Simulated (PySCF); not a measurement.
Magnetic susceptibility: SMILES CC#C[C@H]1C(=O)C(F)=C1F, C7H4F2O

Molfile (atoms numbered from 1):
```
C7H4F2O
     RDKit          3D

 14 14  0  0  0  0  0  0  0  0999 V2000
    2.9978    0.3116    0.5758 C   0  0  0  0  0  0  0  0  0  0  0  0
    1.6141    0.1731    0.1907 C   0  0  0  0  0  0  0  0  0  0  0  0
    0.4682    0.0562   -0.1444 C   0  0  0  0  0  0  0  0  0  0  0  0
   -0.9221   -0.0860   -0.5049 C   0  0  1  0  0  0  0  0  0  0  0  0
   -1.6688   -1.2594    0.2195 C   0  0  0  0  0  0  0  0  0  0  0  0
   -1.5599   -2.4432    0.2128 O   0  0  0  0  0  0  0  0  0  0  0  0
   -2.5085   -0.2494    0.8963 C   0  0  0  0  0  0  0  0  0  0  0  0
   -3.5090   -0.3328    1.7685 F   0  0  0  0  0  0  0  0  0  0  0  0
   -1.8948    0.7745    0.2837 C   0  0  0  0  0  0  0  0  0  0  0  0
   -2.0208    2.0843    0.3216 F   0  0  0  0  0  0  0  0  0  0  0  0
    3.2815   -0.5093    1.2332 H   0  0  0  0  0  0  0  0  0  0  0  0
    3.6343    0.2961   -0.3079 H   0  0  0  0  0  0  0  0  0  0  0  0
    3.1418    1.2544    1.1021 H   0  0  0  0  0  0  0  0  0  0  0  0
   -1.0545   -0.0706   -1.5892 H   0  0  0  0  0  0  0  0  0  0  0  0
  1  2  1  0
  2  3  3  0
  3  4  1  0
  4  5  1  0
  5  6  2  0
  5  7  1  0
  7  8  1  0
  7  9  2  0
  9 10  1  0
  9  4  1  0
  1 11  1  0
  1 12  1  0
  1 13  1  0
  4 14  1  6
M  END
```

Level of theory: GIAO CAM-B3LYP/pcSseg-1 magnetisability, rotational g tensor and spin-rotation constants, non-relativistic, gas phase (PySCF 2.14.0). Geometry: GFN2-xTB.

Question: How diamagnetic is it, and how anisotropic?

Answer: Isotropic -1142 × 10⁻³⁰ J/T², or -68.8 × 10⁻⁶ cm³/mol; principal values -1339, -1123, -964 × 10⁻³⁰ J/T², anisotropy 325 × 10⁻³⁰ J/T² (root of half the summed squared differences of the principal values). The susceptibility is in cgs units.

Question: Split it along the inertial axes a, b, c into diamagnetic and paramagnetic parts about the centre of mass, with the quadrupole moment.

Answer: 
| axis | χ (10⁻⁶ cm³/mol) | diamagnetic (10⁻⁶ cm³/mol) | paramagnetic (10⁻⁶ cm³/mol) | summed x² of all electrons (Å²) | quadrupole Θ (D Å) |
| --- | --- | --- | --- | --- | --- |
| a | -77.3 | -654.7 | 577.4 | 312.5 | +10.10 |
| b | -58.1 | -1489.9 | 1431.8 | 115.7 | -13.84 |
| c | -70.9 | -1816.8 | 1745.8 | 38.6 | +3.74 |

Anisotropies 2χaa − χbb − χcc = -25.6 and 2χbb − χaa − χcc = +32.0 × 10⁻⁶ cm³/mol. Θ is traceless in Buckingham's convention.

Question: And the rotational g tensor?

Answer: 
| axis | rotational constant (GHz) | g | nuclear part | electronic part |
| --- | --- | --- | --- | --- |
| a | 1.9711 | -0.0246 | 0.5101 | -0.5347 |
| b | 0.8342 | -0.0124 | 0.5487 | -0.5611 |
| c | 0.6607 | -0.0091 | 0.5328 | -0.5419 |

Asymmetric top; isotopes 12C, 19F, 1H, 16O; no vibrational averaging.

Cost: the PySCF run behind this (14 atoms in its input) took 73 s of wall time on one thread of Arm Neoverse V1, with a peak memory of 1 GiB. The host was shared, so the time is rough.
